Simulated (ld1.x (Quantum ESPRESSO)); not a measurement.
PBEsol PAW dataset for La (Z = 57), scalar-relativistic all-electron reference.

| Property | Result |
| --- | --- |
| Element | lanthanum (La) |
| Generator | ld1.x (Quantum ESPRESSO) 7.5 |
| Type | PAW |
| Functional | PBEsol |
| Relativity | scalar-relativistic |
| Frozen core | [Kr] 4d10 |
| Valence charge | 11 |
| Reference configuration | 4f0 5s2 5p6 5d1 6s2 6p0 |
| Partial waves | 5s (bound): rcut 2.60, rcutus 2.80 bohr; 6s (bound): rcut 2.60, rcutus 2.80 bohr; 5p (bound): rcut 2.70, rcutus 3.05 bohr; 6p (bound, empty): rcut 2.70, rcutus 3.05 bohr; 5d (bound): rcut 3.10, rcutus 3.90 bohr; 5d channel at 3.55 Ry: rcut 3.10, rcutus 3.90 bohr; 4f (bound, empty): rcut 1.85, rcutus 2.00 bohr; 4f channel at 0.6 Ry: rcut 1.85, rcutus 2.00 bohr |
| Local potential | all-electron potential smoothed inside 3.75 bohr (lloc = -1) |
| Core correction | Bessel-smoothed model core, default radius (core density twice the valence density) |
| Augmentation charge | BESSEL, radius 2.10 bohr |

All-electron outer shells of the reference configuration (PBEsol, scalar-relativistic, ld1.x):

```
shell  level (eV)  outermost node (bohr)  outermost maximum (bohr)
   4p     -199.76                   0.34                      0.63
   4d     -103.77                   0.32                      0.68
   5s      -38.95                   0.77                      1.41
   5p      -22.40                   0.83                      1.58
   4f       -4.39                      –                      0.75
   6s       -3.70                   1.86                      3.79
   5d       -3.10                   0.95                      2.21
   6p       -1.34                   2.21                      4.93
```

Estimate the cutoffs (Ry, on a coarse ladder) from which the occupation-weighted sum of valence levels, in a spherical-Bessel basis at the reference potential, stays within 10 and 1 mRy of its value at 400 Ry.

10 Ry and 15 Ry. The cutoffs count occupied waves only; the empty 4f level needs 30 Ry at the loose tolerance.

What does a ghost test show?

No extra level below or beside the all-electron valence levels (s, p, d, f tested).

Is the overlap operator S = 1 + Σ q|β⟩⟨β| positive definite (Bessel basis up to 400 Ry)?

Yes: its lowest eigenvalue is 0.09 (p channel).

Test run stopped at test 2 of 7 (negative rho), 1 before it not solved. Not counted: 4f0 5s2 5p6 5d1 6s1 6p0 (pseudo-atom not self-consistent, printed error -575 eV).

Run time: the run behind this took 6 s of wall time on one thread (processor not recorded).
